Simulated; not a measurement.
Results of a calculation; reference values are marked as such.
Species: Tb3+. Configuration: [Xe] 4f8. Level of theory: scalar-relativistic Kohn-Sham, r2SCAN, spin-polarised, spherical densities, finite nucleus; open shells are filled with parallel spins first (spin-orbit coupling, left out, can overturn this in heavy ions); meta-GGA in the generalised Kohn-Sham scheme; Fermi nuclear charge, rms radius 5.06 fm (a radial shooting solver on a logarithmic mesh with Libxc functionals).

Radial electron density D(r) = 4 pi r^2 rho(r):

```
   r/bohr * D(r) (the largest magnitude, 116, reaches the edge; | marks zero)
 0.002054 |     *
 0.002353 |       *
 0.002696 |         *
 0.003113 |           *
 0.003567 |             *
 0.004086 |                *
 0.004719 |                   *
 0.005407 |                      *
 0.006194 |                         *
 0.007154 |                             *
 0.008196 |                                *
 0.009465 |                                   *
  0.01084 |                                      *
  0.01242 |                                        *
  0.01435 |                                        *
  0.01644 |                                        *
  0.01883 |                                       *
  0.02175 |                                     *
  0.02492 |                                    *
  0.02855 |                                   *
  0.03297 |                                    *
  0.03777 |                                       *
  0.04362 |                                            *
  0.04998 |                                                *
  0.05726 |                                                    *
  0.06613 |                                                      *
  0.07576 |                                                     *
   0.0868 |                                                *
   0.1002 |                                           *
   0.1148 |                                        *
   0.1326 |                                         *
    0.152 |                                            *
   0.1741 |                                               *
   0.2011 |                                               *
   0.2304 |                                         *
   0.2639 |                                *
   0.3048 |                        *
   0.3492 |                    *
   0.4001 |                     *
    0.462 |                       *
   0.5293 |                        *
   0.6113 |                     *
   0.7004 |                *
   0.8024 |           *
   0.9267 |        *
    1.062 |      *
    1.216 |     *
    1.405 |   *
    1.609 |  *
    1.844 | *
    2.129 |*
     2.44 |*
    2.818 *
    3.228 *
    3.698 *
    4.271 *
    4.893 *
```

D(r) has 4 maxima, at r = 0.0148, 0.0661, 0.186, 0.505 bohr, and minima at 0.0285, 0.121, 0.361 bohr, inside which lie 1.94, 11.15, 29.31 electrons.

Cost: the calculation behind this took 0.3 s of wall time on one thread (processor not recorded).
